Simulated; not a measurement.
Reactions of `[NH2][Y]([NH2])[F]`.

Computed with an electronic-structure code on PBE0-D4/def2-TZVP structures; ΔE is electronic, products minus reactants. CCSD(T)/CBS adds triple-zeta CCSD(T) − MP2 to the extrapolated MP2 energy (def2 sets, frozen cores). This one scheme is used for every species. Functionals use def2-TZVPP. Elements past krypton have def2 core potentials. For Y outer-core shells are correlated without core-valence functions, which leaves a few kJ/mol of doubt a bond. Each species was taken in one conformer, which may not be the lowest.

| reaction | r2SCAN-D4 (kJ/mol) | PBE0-D4 (kJ/mol) | CCSD(T)/CBS(def2) (kJ/mol) |
| --- | --- | --- | --- |
| `[NH2][Y]([NH2])[F]` + H₂O → `[NH2][Y]([OH])[F]` + NH₃ | -79 | -76 | -77 |
| `[NH2][Y]([NH2])[F]` + HCl → `[NH2][Y]([F])[Cl]` + NH₃ | -144 | -143 | -141 |
| `[NH2][Y]([NH2])[F]` + `OC(F)(F)F` → `[NH2][Y]([F])[F]` + `NC(O)(F)F` | -138 | -138 | -141 |
| `[NH2][Y]([NH2])[F]` + H–F → `[NH2][Y]([F])[F]` + NH₃ | -141 | -135 | -132 |
| `[NH2][Y]([NH2])[F]` + CH₃OH → `C[O][Y]([NH2])[NH2]` + H–F | 62 | 59 | 53 |
| `[NH2][Y]([NH2])[F]` + NH₃ → `[NH2][Y]([NH2])[NH2]` + H–F | 147 | 140 | 136 |
| `[NH2][Y]([NH2])[F]` + `CNC` → `C[N](C)[Y]([NH2])[F]` + NH₃ | 1 | 2 | 0 |
| `[NH2][Y]([NH2])[F]` + CH₄ → `[CH3][Y]([NH2])[NH2]` + H–F | 271 | 261 | 259 |
| `[NH2][Y]([NH2])[F]` + H₂O → `[NH2][Y]([NH2])[OH]` + H–F | 66 | 63 | 58 |
| `[NH2][Y]([NH2])[F]` + CH₄ → `[CH3][Y]([NH2])[F]` + NH₃ | 129 | 124 | 125 |

Largest T1 diagnostic: 0.014, for `[NH2][Y]([F])[F]`.

Wall times of runs on species here (2 to 14 atoms): PBE0-D4/def2-TZVPP single point (19 runs), 0.15 to 8.5 s each on 2 to 4 threads, plus one NVIDIA H100 GPU for one of the runs; PBE0-D4/def2-TZVP vibrational analysis (18 runs), 0.8 s to 7 min each on 2 to 4 threads. They ran on various AMD EPYC and Arm Neoverse processors (where recorded). Some hosts and some GPUs were shared, and the program was a development build.
